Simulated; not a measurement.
Correlation energies from several functionals, in hartree. Species: Re [Xe] 4f14 5d5 6s2; Lr30+ [Xe] 4f14 5d5; Tc2+ [Kr] 4d5; C5+ 1s1. All-electron calculation, non-relativistic Kohn-Sham, LDA (Slater exchange, Perdew-Wang correlation), spin-polarised, spherical densities, point nucleus. Program: a radial shooting solver on a logarithmic mesh with Libxc functionals. Every spin shell is full or empty, so the densities are truly spherical. Functionals are evaluated on that one density, not self-consistently.

\begin{tabular}{lrrrr}
functional & Re & Lr30+ & Tc2+ & C5+ \\ \hline
PW92 & -7.6682 & -8.7799 & -3.8591 & -0.042861 \\
VWN5 & -7.7004 & -8.8117 & -3.8771 & -0.042788 \\
PZ & -7.6681 & -8.7931 & -3.8511 & -0.043113 \\
Chachiyo & -7.5778 & -8.7051 & -3.8023 & -0.042424 \\
PBE & -4.4745 & -4.9231 & -2.1057 & -0.0061923 \\
LYP & -3.9935 & -4.2314 & -2.0265 & 0 \\
PW91 & -4.8061 & -5.3550 & -2.2828 & -0.0085376 \\
AM05 & -7.2160 & -8.3075 & -3.5862 & -0.037406 \\
OP (B88) & -3.9002 & -4.1882 & -1.9607 & 0 \\
TPSS & -4.4719 & -4.9239 & -2.1058 & 0 \\
revTPSS & -4.5131 & -4.9498 & -2.1318 & 0 \\
SCAN & -4.5397 & -4.9390 & -2.0990 & 0 \\
r2SCAN & -4.5570 & -4.9491 & -2.1140 & 0 \\
B95 & -5.5429 & -6.5074 & -2.5495 & 0 \\
\end{tabular}

Run times: 4 timed runs behind this took 0.04 to 0.28 s of wall time each, on one thread (processor not recorded).
